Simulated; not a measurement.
All-electron atom: Po in [Xe] 4f13.5 5d10 6s0.5 6p6 (fractional occupations, a model configuration). All-electron calculation, Dirac Kohn-Sham, PBE, spin-unpolarised, spherical densities, point nucleus; open shells fill j = l - 1/2 first. Program: a radial shooting solver on a logarithmic mesh with Libxc functionals.

Unscreened Slater integrals over Kohn-Sham orbitals (hartree). Large and small components are both included.

\begin{tabular}{lr}
integral & value \\ \hline
F0(6p3/2,6p3/2) & 0.32789 \\
F2(6p3/2,6p3/2) & 0.17527 \\
F0(6p3/2,6p1/2) & 0.34901 \\
G2(6p3/2,6p1/2) & 0.17992 \\
F0(6p3/2,6s1/2) & 0.37316 \\
G1(6p3/2,6s1/2) & 0.21313 \\
F0(6p3/2,5d5/2) & 0.41068 \\
F2(6p3/2,5d5/2) & 0.12052 \\
G1(6p3/2,5d5/2) & 0.039771 \\
G3(6p3/2,5d5/2) & 0.035185 \\
F0(6p1/2,6p1/2) & 0.37596 \\
F0(6p1/2,6s1/2) & 0.40820 \\
G1(6p1/2,6s1/2) & 0.27001 \\
F0(6p1/2,5d5/2) & 0.46237 \\
G3(6p1/2,5d5/2) & 0.056185 \\
F0(6s1/2,6s1/2) & 0.45236 \\
F0(6s1/2,5d5/2) & 0.53674 \\
G2(6s1/2,5d5/2) & 0.10709 \\
F0(5d5/2,5d5/2) & 0.77533 \\
F2(5d5/2,5d5/2) & 0.40789 \\
F4(5d5/2,5d5/2) & 0.27422 \\
\end{tabular}

The run behind this took 0.22 s (wall time) on one thread (processor not recorded).
